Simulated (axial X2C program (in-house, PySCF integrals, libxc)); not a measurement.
**How long does AtF⁻ take?**

A bond scan computed with an in-house all-electron X2C program for linear molecules (integrals from PySCF). Basis: At dyall-acv3z [13s15p11d6f1g], F dyall-av3z [7s6p3d2f] (cores contracted in-house).

Input file and command:
```json
{"zs": [85, 9], "q": -1, "bas": ["dyall-acv3z", "dyall-av3z"], "levels": ["PBE0", "HF", "PW91"], "cc": true, "r0": 2.11, "thr": -1.0, "nmax": 90, "npts": 10, "nst": 2, "ntry": 6}
```
```bash
python so2c.py task.json out
```

Keys: zs atomic numbers; q charge; bas basis sets; levels methods; cc coupled cluster on or off; r0 starting distance in Å; thr threshold in hartree for freezing inner shells (an s shell follows its p shell); nmax most natural virtual spinors; npts points on the curve; nst determinants followed; ntry starts of the search. HF also brings MP2.

Hardware: 1 thread of AMD EPYC 9B14 (Zen 4), with other jobs on the host.

Wall time of one point of each curve, integrals apart:

```
Hamiltonian                                level  points  seconds a point
  spin-free                                 PBE0       7             0.72
  spin-free                                   HF       7             0.53
  spin-free  CCSD(T) (15 electrons, 89 virtuals)       6              6.7
  spin-free                                 PW91       7             0.39
         2c                                 PBE0       7              1.1
         2c                                   HF       7             0.97
         2c  CCSD(T) (15 electrons, 90 virtuals)       7                8
         2c                                 PW91       7             0.43
```

The rest:

Search with its distance optimisation 55 s, atoms 20 s, whole task 210 s. Coupled cluster runs on the points near the minimum only. The program drops outer points, and coupled cluster, when its time limit (not in the input) nears; MP2, further determinants and curves that did not converge are not in the table.
